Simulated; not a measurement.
Species: Md XXXV. Configuration: [Kr] 4d10 4f14 5s2 5p5 (the NIST ground configuration).

Calculated with a radial shooting solver on a logarithmic mesh with Libxc functionals: non-relativistic Kohn-Sham, TPSS, spin-polarised, spherical densities, point nucleus; open shells are filled with parallel spins first (spin-orbit coupling, left out, can overturn this in heavy ions); meta-GGA in the generalised Kohn-Sham scheme; relativity is left out, which matters for an element this heavy.

Energy parts (eV):
| part | energy |
|---|---|
| total | -857420.72 |
| kinetic | 857306.07 |
| electron-nucleus | -1960676.55 |
| Hartree | 258550.29 |
| exchange-correlation | -12600.54 |

Orbitals (lengths in bohr, moments of r in powers of bohr; r(max) is where P^2 peaks):
orbital	occ.	eigenvalue (eV)	<r>	r(max)
1s up	1	-123075.1	0.01496	0.009937
1s down	1	-123074.7	0.01496	0.009937
2s up	1	-22625.92	0.06238	0.05361
2s down	1	-22625.77	0.06238	0.05361
2p up	3	-21988.90	0.05255	0.04145
2p down	3	-21988.60	0.05255	0.04145
3s up	1	-6643.921	0.1539	0.1439
3s down	1	-6643.725	0.1539	0.1439
3p up	3	-6327.619	0.1456	0.1345
3p down	3	-6327.348	0.1456	0.1345
3d up	5	-5740.112	0.1257	0.1045
3d down	5	-5739.836	0.1257	0.1045
4s up	1	-2485.789	0.3200	0.3084
4s down	1	-2485.462	0.3200	0.3084
4p up	3	-2334.112	0.3175	0.3041
4p down	3	-2333.724	0.3175	0.3041
4d up	5	-2051.588	0.3094	0.2899
4d down	5	-2051.149	0.3093	0.2899
4f up	7	-1659.194	0.2877	0.2402
4f down	7	-1658.738	0.2877	0.2401
5s up	1	-1233.362	0.5927	0.5912
5s down	1	-1230.519	0.5926	0.5911
5p up	3	-1164.872	0.6014	0.5987
5p down	2	-1162.078	0.6014	0.5986
5d up	0	-1040.445	0.6177	0.6117
5d down	0	-1037.801	0.6178	0.6118
6s up	0	-740.9450	0.9597	0.9995
6s down	0	-740.0145	0.9602	0.9999

The highest occupied level is 5p down at -1162.1 eV. Virial ratio -V/T = 2.00013.

Run time: the run behind this took 0.22 s of wall time on one thread (processor not recorded).
